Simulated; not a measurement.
Reactions of `C#C[O][In]([CH3])[F]`.

Computed with an electronic-structure code on PBE0-D4/def2-TZVP structures; ΔE is electronic, products minus reactants. CCSD(T)/CBS is the MP2 limit (def2-TZVPP, def2-QZVPP) plus CCSD(T) − MP2 in def2-TZVPP, frozen cores. This one scheme is used for every species, atoms too. For atomizations the MP2-based limit and the directly extrapolated one differ by several kJ/mol either way, and by 10 to 25 for some Ge, Se and Sn compounds, so smaller differences from it don't rank the levels. Functionals use def2-TZVPP. B3LYP here is the variant with VWN-RPA as its local correlation; programs differ in this. No spin–orbit coupling; open shells (•) take unrestricted orbitals. Spin–orbit coupling would lower the free atoms: a little for C, F, O; strongly for In. def2 core potentials past Kr. Bonds to I, In, Se, Te are less sure, by a few kJ/mol each and by 10 to 20 or more in all where they break to atoms, as the def2 sets lack core-valence functions. Scalar relativity is left out up to krypton. One conformer a species, not always the lowest. Close contacts that the SMILES don't draw, and that count in the energies: O···In 2.38 Å in `[CH3][In]([F])[O][Si](O)(O)O`.

```
                                                                            reaction  r2SCAN-D4 (kJ/mol)  CCSD/CBS(def2) (kJ/mol)  CCSD(T)/def2-SVP (kJ/mol)  B3LYP-D4 (kJ/mol)  CCSD(T)/CBS(def2) (kJ/mol)
`C#C[O][In]([CH3])[F]` + orthosilicic acid → `[CH3][In]([F])[O][Si](O)(O)O` + `C#CO`                 -18                      -23                        -39                 -9                         -26
                         `C#C[O][In]([CH3])[F]` + H–F → `[CH3][In]([F])[F]` + `C#CO`                  -7                       -3                         -9                 -7                          -1
                                `C#C[O][In]([CH3])[F]` → 3 C• + F• + 4 H• + In• + O•                3872                     3782                       3639               3833                        3865
                   `C#C[O][In]([CH3])[F]` + H₂Te → `C#C[TeH]` + `[CH3][In]([OH])[F]`                 -25                      -46                         -4                -26                         -49
                          `C#C[O][In]([CH3])[F]` + HI → `[CH3][In]([F])[I]` + `C#CO`                 -88                      -95                        -87                -87                         -93
               `C#C[O][In]([CH3])[F]` + `C[SeH]` → `C#C[Se]C` + `[CH3][In]([OH])[F]`                 -28                      -40                         -8                -27                         -43
                        `C#C[O][In]([CH3])[F]` + HCl → `[CH3][In]([F])[Cl]` + `C#CO`                 -61                      -62                        -60                -60                         -59
                      `C#C[O][In]([CH3])[F]` + H₂Te → `[CH3][In]([F])[TeH]` + `C#CO`                 -69                      -75                        -67                -67                         -74
               `C#C[O][In]([CH3])[F]` + silanol → `[CH3][In]([F])[O][SiH3]` + `C#CO`                  15                        6                          3                 14                           7
```

Largest T1 diagnostic: 0.016, for `C#C[O][In]([CH3])[F]`.

Wall times of runs on species here (2 to 14 atoms): PBE0-D4/def2-TZVPP single point (18 runs), 0.15 to 10 s each on 2 to 4 threads, plus one NVIDIA H100 GPU for one of the runs; B3LYP-D4/def2-TZVPP single point (18 runs), 0.25 to 17 s each on 2 to 4 threads, plus one NVIDIA H100 GPU for one of the runs; CCSD(T)/def2-SVP single point (18 runs), 0.1 to 28 s each on 2 to 4 threads, plus one NVIDIA H100 GPU for one of the runs; MP2/def2-QZVPP single point (12 runs), 4.3 to 26 s each on 2 to 4 threads, plus one NVIDIA H100 GPU for 2 of the runs; PBE0-D4/def2-TZVP relaxation (18 runs), 0.65 s to 4.5 min each on 2 to 4 threads, plus one NVIDIA H100 GPU for 2 of the runs; PBE0-D4/def2-TZVP vibrational analysis (18 runs), 1.2 s to 4.1 min each on 2 to 4 threads, plus one NVIDIA H100 GPU for 2 of the runs. They ran on various AMD EPYC and Arm Neoverse processors (where recorded). Some hosts and some GPUs were shared with other jobs. The program was a development build.
